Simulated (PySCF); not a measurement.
Cards and structures have been mixed up. Pair them.

Structures:
1. `CCC[C+](F)[C](C)Cl` [radical]
2. `CO[Si@@H](F)CC[SiH3]`
3. `ClC[Si@H]1C[Si@@H](C)C1`

Card P (geometry PBE0-D3(BJ)/def2-SVP):
* Rotational constants A, B, C: 2.546, 0.809, 0.745 GHz
* Static isotropic polarisability (wB97X-D/def2-SVPD): 110.9 au
* Strongest line among the 10 lowest singlet transitions (TDDFT wB97X-D/def2-SVPD): S8 at 7.86 eV (158 nm, f = 0.222)
* Point group: C1
* Lowest singlet excitation (TDDFT wB97X-D/def2-SVPD): 6.64 eV (187 nm, f = 0.024)

Card Q (geometry GFN2-xTB):
- Rotational constants A, B, C: 2.277, 1.069, 0.782 GHz
- Point group: C1
- Largest isotropic hyperfine couplings (means over sets of like nuclei) (unrestricted B3LYP/pcH-1, mean-field spin–orbit): 19F +69.0, 1H +50.1 (×3), 13C +22.8, 1H +19.3 (×2), 13C +16.8 MHz
- Isotropic g value (unrestricted B3LYP/pcH-1, mean-field spin–orbit): 2.00935

Card R (geometry PBE0-D3(BJ)/def2-SVP):
* Rotational constants A, B, C: 4.188, 0.820, 0.723 GHz
* Static isotropic polarisability (CAM-B3LYP/def2-SVPD): 92.4 au
* Strongest line among the 10 lowest singlet transitions (TDDFT CAM-B3LYP/def2-SVPD): S7 at 8.72 eV (142 nm, f = 0.045)
* HOMO energy (CAM-B3LYP/def2-SVPD): -9.74 eV
* Vertical ionisation energy (ΔSCF CAM-B3LYP/def2-SVPD): 10.44 eV
* 13C chemical shifts (computed TMS as zero) by class (GIAO KT2/pcSseg-1): 54.4 (1 C), 13.6 (1 C), 1.6 (1 C) ppm

Species are written as SMILES; each is one conformer at its optimised geometry, gas phase, non-relativistic unless stated; the electronic structure was computed with PySCF and density fitting. Hyperfine couplings of like nuclei are means over topologically equivalent atoms, whose single values can differ widely in one geometry; on GFN2-xTB geometries they can lie far from the values at a DFT minimum. NMR classes are plain means over equivalent atoms (diastereotopic ones count apart unless rotation or inversion swaps them), as if these changed places fast.

Task: Which card belongs to which structure?

Result: P = 3, Q = 1, R = 2. What ties each card to its structure:
- 1 (card Q), [C6H10ClF]+, monoisotopic mass 136.0 u, 8 heavy atoms: an asymmetric top with C = 0.782 GHz, the highest such constant on the cards; an open shell with its largest isotropic coupling to 19F.
- 2 (card R), C3H11FOSi2, monoisotopic mass 138.0 u, 7 heavy atoms: 3 C in 3 classes; the least shielded carbon (54.4 ppm) is a methoxy carbon; an asymmetric top with C = 0.723 GHz, the lowest such constant on the cards; polarisability 92.4 au for 74 electrons.
- 3 (card P), C4H11ClSi2, monoisotopic mass 150.0 u, 7 heavy atoms: an asymmetric top with C = 0.745 GHz; polarisability 110.9 au for 80 electrons.

Time and hardware: 6 timed runs behind this (inputs of 18 atoms) took 63 s to 10 min of wall time each (median 3.8 min), on one thread of various Arm Neoverse and Intel Xeon processors. Among them: KT2/pcSseg-1 NMR shielding, 63 s; PBE0-D3(BJ)/def2-SVP geometry optimisation (2 runs), 2.8 to 4.8 min each; TDDFT wB97X-D/def2-SVPD, 5.3 min; TDDFT CAM-B3LYP/def2-SVPD, 10 min. Each time covers all that its run computed. The hosts were shared with other jobs.
